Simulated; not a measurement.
`[F][In]([SH])[O][SiH3]` + HCl → `[F][In]([Cl])[O][SiH3]` + H₂S at 500 K and 1 bar (ligand exchange at the In–S bond).

Calculated with an electronic-structure code (gas phase, PBE0-D4/def2-TZVP geometries, no zero-point term in ΔE). CCSD(T)/CBS adds triple-zeta CCSD(T) − MP2 to the extrapolated MP2 energy (def2 sets, frozen cores). This one scheme is used for every species. Elements past krypton have def2 core potentials. For In outer-core shells are correlated without core-valence functions, which leaves a few kJ/mol of doubt a bond. Each species was taken in one conformer, which may not be the lowest.

| species | CCSD(T)/CBS energy (Eh) | H − E (kJ/mol) | S (J/(mol·K)) |
| --- | --- | --- | --- |
| `[F][In]([SH])[O][SiH3]` | -1054.15995 | 159.4 | 492.2 |
| HCl | -460.38127 | 32.5 | 201.9 |
| `[F][In]([Cl])[O][SiH3]` | -1115.57293 | 133.5 | 475.4 |
| H₂S | -398.97279 | 57.0 | 224.0 |

H − E and S are ideal-gas, rigid-rotor, harmonic terms from PBE0-D4/def2-TZVP, for one conformer and one mirror image of each species. 1 Eh = 2625.50 kJ/mol, R = 8.31446 J/(mol·K).

Question: By hand: ΔE, ΔH, ΔS and ΔG.

Answer: ΔE = (-1115.57293) + (-398.97279) − (-1054.15995) − (-460.38127) = -0.00450 Eh = -11.8 kJ/mol. Δ(H − E) = 133.5 + 57.0 − 159.4 − 32.5 = -1.4, so ΔH = -13.2 kJ/mol. ΔS = 475.4 + 224.0 − 492.2 − 201.9 = 5.3 J/(mol·K). ΔG = -13.2 − 500 × (5.3)/1000 = -15.8 kJ/mol.

Question: By hand: the equilibrium constant, and the temperature at which ΔG would vanish if ΔH and ΔS stayed fixed.

Answer: log₁₀ K = −ΔG/(RT ln 10) = 1.7. ΔH and −TΔS have one sign here, so there is no such temperature.

The number of gas molecules stays the same, so ΔS is small and ΔH decides. A doubt of 5 kJ/mol in ΔE shifts log₁₀ K by 0.5 here. Other conformers and mirror images would add mixing entropy, several J/(mol·K) or more a flexible species. Modes under 60 cm⁻¹, often nearly free rotors, make the harmonic entropy too high. These are equilibria of isolated gas molecules and say nothing of rates. Largest T1 diagnostic: 0.015 (customary marks: 0.02 for closed shells, 0.045 for open ones).

ΔS is within the doubt of such terms, so its sign, and with it that verdict, could turn.

Wall-clock times of runs on species here (2 to 9 atoms): PBE0-D4/def2-TZVP relaxation (4 runs), 0.6 to 94 s each; PBE0-D4/def2-TZVP vibrational analysis (4 runs), 1.5 s to 4.4 min each. They ran on 2 to 4 threads of Arm Neoverse N1 (where recorded). Some hosts were shared, so the times are rough. The program was a development build.
